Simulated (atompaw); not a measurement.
# Pseudopotential generation for P (Z = 15): PAW (atompaw), LDA (PW92), non-relativistic.

The input file (atompaw 4.2.0.5):

```
P 15
LDA-PW loggrid 1500 logderivrange -3 5 201
3 3 0 0 0 0
3 1 3
0 0 0
c
c
v
c
v
1
2.10 1.75 1.90 1.30
y
-0.15
n
y
3.05
n
custom rrkj gramschmidtortho gaussian
2 0 vpsmatchnc
2.10
2.10
2.10
2.10
PWSCFOUT
UPFDX 0.0125d0 UPFXMIN -7.d0 UPFZMESH 15.d0
END
```

Command:

```bash
atompaw < P.input > P.log
```

Output (summary file):

```
[... start of the log left out ...]
   3  1      3.0000000E+00 -4.1213236E-01

 Total energy
   Total                    :     -679.88239327866813
   Valence                  :      -52.68844315858109

 PAW parameters:
       lmax =            1
         rc =    2.1095813147687421
        irc =         1043
   rc_shape =    1.7567775706067623
    rc_vloc =    1.9022761960382668
    rc_core =    1.3087263858286604
   Vloc: VPS match (norm-conservation) with l= 2;e=   0.0000E+00
   Projector type: RRKJ pseudization + Gram-Schmidt ortho.
   Gaussian compensation charge shape with gausstol =   1.0000E-04

 Number of basis functions     4
 No.   n  nodes  l      Energy         Cp coeff         Occ
  1    3    2    0   -0.1024627E+01  0.1000000E+01  0.2000000E+01
  2  999    3    0   -0.1500000E+00  0.2777639E-02  0.0000000E+00
  3    3    1    1   -0.4121324E+00  0.1000000E+01  0.3000000E+01
  4  999    2    1    0.3050000E+01  0.2509324E-02  0.0000000E+00

 Eigenvalues of overlap operator (in the basis of projectors):
    1       -2.40671682E+01
    2        8.29661559E-03
    3        7.17753909E-01
    4        6.83621265E+00

The overlap operator has at least one negative eigenvalue!
It might be not positive definite...
Program is stopping.
This probably means that your projectors are too similar
or that your PAW basis is incomplete.
Advice: try to change your input parameters (f.i. : reference energies).
```

The run stopped because the overlap operator built from these waves and projectors is not positive definite.

The run took about 0.19 s on one core of a shared server CPU.
